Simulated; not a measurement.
Results of a calculation; reference values are marked as such.
Rn82+, configuration [He] 2s2.

Level of theory: scalar-relativistic Kohn-Sham, r2SCAN, spin-polarised, spherical densities, finite nucleus; meta-GGA in the generalised Kohn-Sham scheme; Fermi nuclear charge, rms radius 5.6915 fm (a radial shooting solver on a logarithmic mesh with Libxc functionals).

Energy parts (hartree):
part                       energy
total                 -10287.1232
kinetic                13000.9541
electron-nucleus      -23446.1593
Hartree                  242.0657
exchange-correlation     -83.9837

Orbitals (lengths in bohr, moments of r in powers of bohr; <r^-3> diverges for s and p1/2; r(max) is where P^2 peaks; r(90%) holds 90 % of the orbital's charge):
| orbital | occ. | eigenvalue (hartree) | <r> | <r^-3> | r(90%) | r(max) |
|---|---|---|---|---|---|---|
| 1s | 2 | -4029.241 | 0.01498 | - | 0.0275 | 0.009111 |
| 2s | 2 | -1007.915 | 0.06096 | - | 0.0945 | 0.05218 |
| 2p | 0 | -913.2663 | 0.05521 | 39730 | 0.0896 | 0.04340 |
| 3s | 0 | -424.9081 | 0.1428 | - | 0.208 | 0.1365 |

The highest occupied level is 2s at -27427 eV. The density falls to 0.001 e/bohr^3 at r = 0.24 bohr. For comparison, the ionisation energy in NIST's Atomic Spectra Database is 27490 eV (theoretical). In exact Kohn-Sham theory the highest level is minus the ionisation energy, but local and semilocal functionals leave it too shallow, through self-interaction and a potential that decays too fast; potentials with the right tail come closer. Summed over all electrons, <r^2> = 0.009422 bohr^2, which gives a Langevin (diamagnetic) susceptibility term of -0.00746 x 10^-6 cm^3/mol.

Beside tabulated values, note that scalar-relativistic runs lack spin-orbit coupling.

The calculation behind this took 0.05 s of wall time on one thread (processor not recorded).
